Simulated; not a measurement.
Question: These are the eigenvalues of the occupied orbitals of an atom or ion with whole-number occupations (hartree). All-electron calculation, scalar-relativistic Kohn-Sham, PBEsol, spin-polarised, spherical densities, finite nucleus; Fermi nuclear charge, rms radius of each element as measured or else 0.836 A^(1/3) + 0.57 fm. Program: a radial shooting solver on a logarithmic mesh with Libxc functionals.

1s: -3936.210
2s: -731.3475
2p: -615.5363
3s: -186.5744
3p: -154.1214
3d: -124.4110
4s: -50.51182
4p: -39.88499
4d: -28.67040
4f: -16.60451
5s: -15.09059
5p: -11.84354
5d: -8.26802

Which element is it, and in what charge state? The configuration may be excited. Open shells, if any, are filled with parallel spins first.

Answer: Z = 89, actinium, charge +11: Ac11+ in [Xe] 4f14 5d10. The list shows which subshells hold electrons but not how many an open one holds; the 1s level, -3936.2 hartree, gives Z - s = 88.7 by -(Z - s)^2/2, which with screening and relativity narrows Z to a few neighbours, and the depths of the outer levels then fix element, charge and occupations together.

Run time: the calculation behind this took 0.24 s of wall time on one thread (processor not recorded).
